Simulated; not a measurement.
C3H3FZn (`F[C]1=C[CH2][Zn]1`), 8 atoms. Total charge 0; spin multiplicity 1. For Zn the d shell is correlated and the shells below it are frozen. Scalar relativity is left out up to krypton. All runs use 4 threads of an Intel Xeon 6975P-C on a shared host. Correlated methods freeze the cores.

Problem. How many basis functions does each run have, and how long does it take? RKS ωB97M-V/def2-SVP energy; RKS CAM-B3LYP-D4/def2-TZVPP energy; RHF-MP2 with 3s3p of Cu, Zn/def2-QZVPP energy; RKS PBE0-D4/def2-TZVP relaxation (6 steps); direct RPA on PBE orbitals with 3s3p of Cu, Zn/def2-TZVPP energy; RKS PBE-QIDH (frozen core with 3s3p of Cu, Zn)/def2-TZVPP energy; RKS PBE0-D4/def2-TZVPP energy; RHF-CCSD(T) with 3s3p of Cu, Zn/def2-SVP energy; RHF-CCSD(T) with 3s3p of Cu, Zn/def2-TZVPP energy; RKS LC-ωPBE/def2-TZVPP energy; RKS ωB97M-V/def2-QZVPP energy; RKS PBE0-D4/def2-SVP energy. (An estimate is asked.)

Solution. Computed: Other jobs shared the machine, so times are rough.

```
                                                    level                   job  functions  wall time  peak host memory (GiB)
                                     RKS PBE0-D4/def2-SVP                energy        102     0.65 s                    0.22
                                   RKS LC-ωPBE/def2-TZVPP                energy        230      1.4 s                    0.41
                                   RKS PBE0-D4/def2-TZVPP                energy        230      1.6 s                    0.61
                              RKS CAM-B3LYP-D4/def2-TZVPP                energy        230      1.9 s                    0.67
                                     RKS ωB97M-V/def2-SVP                energy        102      2.2 s                    0.32
                 RHF-CCSD(T) with 3s3p of Cu, Zn/def2-SVP                energy        102      2.9 s                    0.46
direct RPA on PBE orbitals with 3s3p of Cu, Zn/def2-TZVPP                energy        230        3 s                    0.55
RKS PBE-QIDH (frozen core with 3s3p of Cu, Zn)/def2-TZVPP                energy        230      3.1 s                    0.63
                                   RKS ωB97M-V/def2-QZVPP                energy        418      8.5 s                     1.7
                   RHF-MP2 with 3s3p of Cu, Zn/def2-QZVPP                energy        418       11 s                     2.3
                                    RKS PBE0-D4/def2-TZVP  relaxation (6 steps)        190       12 s                    0.53
               RHF-CCSD(T) with 3s3p of Cu, Zn/def2-TZVPP                energy        230       32 s                     4.4
```

LC-ωPBE has ω = 0.4 bohr⁻¹.
